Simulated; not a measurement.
All-electron atom: Fl in [Rn] 5f14 6d10 7s1.5 7p2 6f0.5 (fractional occupations, a model configuration). Method: Dirac Kohn-Sham, PBE, spin-unpolarised, spherical densities, finite nucleus; open shells fill j = l - 1/2 first; Fermi nuclear charge, rms radius 6.1 fm (estimated from 0.836 A^(1/3) + 0.57 fm); computed with a radial shooting solver on a logarithmic mesh with Libxc functionals.

Unscreened Slater integrals over Kohn-Sham orbitals (cm^-1). Large and small components are both included.

integral            value
F0(6f5/2,6f5/2)    7412.1
F2(6f5/2,6f5/2)    4655.1
F4(6f5/2,6f5/2)    3292.3
F0(6f5/2,7p1/2)    8708.5
G2(6f5/2,7p1/2)   0.71563
F0(6f5/2,6d5/2)    8708.5
F2(6f5/2,6d5/2)    52.459
F4(6f5/2,6d5/2)   0.95388
G1(6f5/2,6d5/2)   0.10015
G3(6f5/2,6d5/2)  0.056095
G5(6f5/2,6d5/2)  0.038117
F0(6f5/2,7s1/2)    8708.5
G3(6f5/2,7s1/2)   0.17307
F0(7p1/2,7p1/2)     74258
F0(7p1/2,6d5/2)     88157
G3(7p1/2,6d5/2)     20015
F0(7p1/2,7s1/2)     81201
G1(7p1/2,7s1/2)     53404
F0(6d5/2,6d5/2)    123840
F2(6d5/2,6d5/2)     65761
F4(6d5/2,6d5/2)     44118
F0(6d5/2,7s1/2)    102170
G2(6d5/2,7s1/2)     36835
F0(7s1/2,7s1/2)     90961

Timing: the run behind this took 2 s of wall time on one thread (processor not recorded).
